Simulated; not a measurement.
Reactions of C$_{2}$H$_{6}$OSn (`C=C[O][SnH3]`).

Isolated molecules relaxed with PBE0-D4/def2-TZVP; ΔE leaves out vibrations. CCSD(T)/CBS adds triple-zeta CCSD(T) − MP2 to the extrapolated MP2 energy (def2 sets, frozen cores). DFT in def2-TZVPP. Elements past krypton have def2 core potentials. For Br, Se, Sn outer-core shells are correlated without core-valence functions, which leaves a few kJ/mol of doubt a bond. Scalar relativity is left out up to krypton. Each species was taken in one conformer, which may not be the lowest. Close contacts that the SMILES don't draw, and that count in the energies: H···Al 1.96 Å in `[AlH2][SiH2][CH2][SnH3]`.

```json
{"reaction": "`C=C[O][SnH3]` + `C=C(N)Br` → `[Br][SnH3]` + `C=COC(=C)N`", "CCSD(T)/CBS(def2) (eV)": "?"}
{"reaction": "`C=C[O][SnH3]` + `[CH3][AlH][SiH3]` → `[SiH3][AlH][SnH3]` + `C=COC`", "CCSD(T)/CBS(def2) (eV)": "0.60"}
{"reaction": "`C=C[O][SnH3]` → `[CH3][SnH]1[CH2][O]1`", "CCSD(T)/CBS(def2) (eV)": "0.37"}
{"reaction": "`C=C[O][SnH3]` + `CC1=CC1C` → `CC1=C[CH]1[SnH3]` + `C=COC`", "CCSD(T)/CBS(def2) (eV)": "0.98"}
{"reaction": "`C=C[O][SnH3]` + `CC[SiH2][AlH2]` → `[AlH2][SiH2][CH2][SnH3]` + `C=COC`", "CCSD(T)/CBS(def2) (eV)": "0.42"}
{"reaction": "`C=C[O][SnH3]` + `N=C[SeH]` → `C=C/N=C\\[SeH]` + `[OH][SnH3]`", "CCSD(T)/CBS(def2) (eV)": "?"}
```

Question: Fill in the missing values. (An estimate is asked.)

Answer: Computed: `C=C[O][SnH3]` + `C=C(N)Br` → `[Br][SnH3]` + `C=COC(=C)N`: -0.79 eV; `C=C[O][SnH3]` + `N=C[SeH]` → `C=C/N=C\[SeH]` + `[OH][SnH3]`: -0.23 eV.

Largest T1 diagnostic: 0.017, for `[CH3][SnH]1[CH2][O]1`.

Wall-clock times of runs on species here (5 to 13 atoms): PBE0-D4/def2-TZVPP single point (15 runs), 0.8 to 4.3 s each on 2 to 4 threads, plus one NVIDIA H100 GPU for one of the runs; CCSD(T)/def2-TZVPP single point (15 runs), 9 s to 6.2 min each on 2 to 4 threads, plus one NVIDIA H100 GPU for one of the runs. They ran on various AMD EPYC, Arm Neoverse and Intel Xeon processors (where recorded). Some hosts and some GPUs were shared with other jobs. The program was a development build.
